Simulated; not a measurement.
`c1csc(-c2cnc(-c3cnc(-c4cnc(-c5cnc(-c6cnc(-c7cnc(-c8cncs8)s7)s6)s5)s4)s3)s2)n1` with charge -1. Total charge -1; doublet. Geometry PBE-D4/def2-SVP, that of the neutral singlet; atoms count from 1.

```xyz
50

C   -10.720    7.773   -4.165
C    -9.992    8.893   -3.799
S    -8.455    8.414   -3.170
C    -8.907    6.724   -3.446
C    -8.026    5.624   -3.127
C    -8.290    4.262   -3.309
N    -7.312    3.404   -2.936
C    -6.258    4.045   -2.455
C    -5.067    3.387   -1.982
C    -4.832    2.008   -1.953
N    -3.634    1.614   -1.462
C    -2.893    2.648   -1.094
C    -1.572    2.544   -0.537
C    -0.685    3.536   -0.106
N     0.504    3.114    0.379
C     0.592    1.789    0.345
C     1.752    1.068    0.802
C     2.923    1.624    1.332
N     3.890    0.753    1.698
C     3.526   -0.501    1.476
C     4.358   -1.638    1.772
C     5.642   -1.608    2.327
N     6.240   -2.807    2.519
C     5.464   -3.807    2.131
C     5.830   -5.195    2.213
C     5.125   -6.347    1.850
N     5.752   -7.528    2.055
C     6.956   -7.345    2.580
C     7.851   -8.433    2.905
C     7.607   -9.796    2.727
N     8.608  -10.637    3.111
C     9.629   -9.965    3.585
S     9.438   -8.223    3.597
S     7.387   -5.656    2.855
S     3.895   -3.296    1.483
S     1.906   -0.670    0.775
S    -0.835    0.978   -0.307
S    -3.673    4.221   -1.346
S    -6.433    5.809   -2.440
N   -10.111    6.569   -3.966
H   -11.732    7.808   -4.593
H   -10.275    9.950   -3.867
H    -9.236    3.898   -3.730
H    -5.572    1.276   -2.305
H    -0.911    4.613   -0.144
H     3.059    2.708    1.447
H     6.147   -0.670    2.595
H     4.112   -6.331    1.418
H     6.669  -10.182    2.304
H    10.559  -10.417    3.959
```

Single mean-field runs in def2-SVP are fitted with def2-universal-jkfit.

**Question.** Estimate the Mulliken populations of the heavy atoms from the PBE0/def2-SVP orbitals of the program.

**Answer.** 
```json
{"atom": "C1", "charge (e)": "0.08", "spin (α − β)": "-0.02"}
{"atom": "C2", "charge (e)": "-0.15", "spin (α − β)": "0.04"}
{"atom": "S3", "charge (e)": "0.09", "spin (α − β)": "0.01"}
{"atom": "C4", "charge (e)": "-0.08", "spin (α − β)": "-0.01"}
{"atom": "C5", "charge (e)": "-0.13", "spin (α − β)": "0.06"}
{"atom": "C6", "charge (e)": "0.10", "spin (α − β)": "-0.03"}
{"atom": "N7", "charge (e)": "-0.18", "spin (α − β)": "0.03"}
{"atom": "C8", "charge (e)": "-0.05", "spin (α − β)": "0.02"}
{"atom": "C9", "charge (e)": "-0.13", "spin (α − β)": "0.05"}
{"atom": "C10", "charge (e)": "0.10", "spin (α − β)": "-0.01"}
{"atom": "N11", "charge (e)": "-0.18", "spin (α − β)": "0.01"}
{"atom": "C12", "charge (e)": "-0.04", "spin (α − β)": "0.05"}
{"atom": "C13", "charge (e)": "-0.13", "spin (α − β)": "0.03"}
{"atom": "C14", "charge (e)": "0.07", "spin (α − β)": "0.02"}
{"atom": "N15", "charge (e)": "-0.19", "spin (α − β)": "-0.01"}
{"atom": "C16", "charge (e)": "-0.06", "spin (α − β)": "0.08"}
{"atom": "C17", "charge (e)": "-0.13", "spin (α − β)": "0.00"}
{"atom": "C18", "charge (e)": "0.09", "spin (α − β)": "0.03"}
{"atom": "N19", "charge (e)": "-0.18", "spin (α − β)": "-0.02"}
{"atom": "C20", "charge (e)": "-0.06", "spin (α − β)": "0.11"}
{"atom": "C21", "charge (e)": "-0.12", "spin (α − β)": "-0.02"}
{"atom": "C22", "charge (e)": "0.09", "spin (α − β)": "0.06"}
{"atom": "N23", "charge (e)": "-0.18", "spin (α − β)": "-0.03"}
{"atom": "C24", "charge (e)": "-0.06", "spin (α − β)": "0.12"}
{"atom": "C25", "charge (e)": "-0.12", "spin (α − β)": "-0.04"}
{"atom": "C26", "charge (e)": "0.06", "spin (α − β)": "0.08"}
{"atom": "N27", "charge (e)": "-0.18", "spin (α − β)": "-0.05"}
{"atom": "C28", "charge (e)": "-0.06", "spin (α − β)": "0.10"}
{"atom": "C29", "charge (e)": "-0.15", "spin (α − β)": "-0.04"}
{"atom": "C30", "charge (e)": "0.09", "spin (α − β)": "0.07"}
{"atom": "N31", "charge (e)": "-0.18", "spin (α − β)": "-0.03"}
{"atom": "C32", "charge (e)": "-0.01", "spin (α − β)": "0.06"}
{"atom": "S33", "charge (e)": "0.08", "spin (α − β)": "0.01"}
{"atom": "S34", "charge (e)": "0.15", "spin (α − β)": "0.03"}
{"atom": "S35", "charge (e)": "0.09", "spin (α − β)": "0.04"}
{"atom": "S36", "charge (e)": "0.09", "spin (α − β)": "0.05"}
{"atom": "S37", "charge (e)": "0.14", "spin (α − β)": "0.06"}
{"atom": "S38", "charge (e)": "0.08", "spin (α − β)": "0.05"}
{"atom": "S39", "charge (e)": "0.10", "spin (α − β)": "0.03"}
{"atom": "N40", "charge (e)": "-0.19", "spin (α − β)": "0.03"}
```
Mulliken values depend strongly on the basis.

**Question.** Where does the spin sit?

**Answer.** Summed by element: C 0.80, S 0.28, N -0.07, H -0.02, of 1 unpaired in all. Largest on single atoms: C24 0.12, C20 0.11, C28 0.10.

**Question.** And the Mayer bond orders between heavy atoms (over 0.3, the first 40 of 47)?

**Answer.** C1–C2 1.55 (1.38 Å); C1–N40 1.33 (1.36 Å); C2–S3 1.14 (1.73 Å); S3–C4 1.11 (1.77 Å); C4–C5 1.15 (1.45 Å); C4–N40 1.67 (1.32 Å); C5–C6 1.45 (1.40 Å); C5–S39 1.10 (1.74 Å); C6–N7 1.39 (1.35 Å); N7–C8 1.61 (1.32 Å); C8–C9 1.19 (1.44 Å); C8–S39 1.08 (1.77 Å); C9–C10 1.42 (1.40 Å); C9–S38 1.09 (1.75 Å); C10–N11 1.41 (1.35 Å); N11–C12 1.59 (1.32 Å); C12–C13 1.23 (1.44 Å); C12–S38 1.06 (1.77 Å); C13–C14 1.39 (1.40 Å); C13–S37 1.09 (1.75 Å); C14–N15 1.44 (1.35 Å); N15–C16 1.57 (1.33 Å); C16–C17 1.20 (1.44 Å); C16–S37 1.07 (1.77 Å); C17–C18 1.40 (1.40 Å); C17–S36 1.10 (1.74 Å); C18–N19 1.42 (1.35 Å); N19–C20 1.59 (1.33 Å); C20–C21 1.20 (1.44 Å); C20–S36 1.06 (1.77 Å); C21–C22 1.41 (1.40 Å); C21–S35 1.10 (1.75 Å); C22–N23 1.41 (1.35 Å); N23–C24 1.60 (1.32 Å); C24–C25 1.20 (1.44 Å); C24–S35 1.06 (1.77 Å); C25–C26 1.42 (1.40 Å); C25–S34 1.12 (1.75 Å); C26–N27 1.40 (1.35 Å); N27–C28 1.62 (1.33 Å).
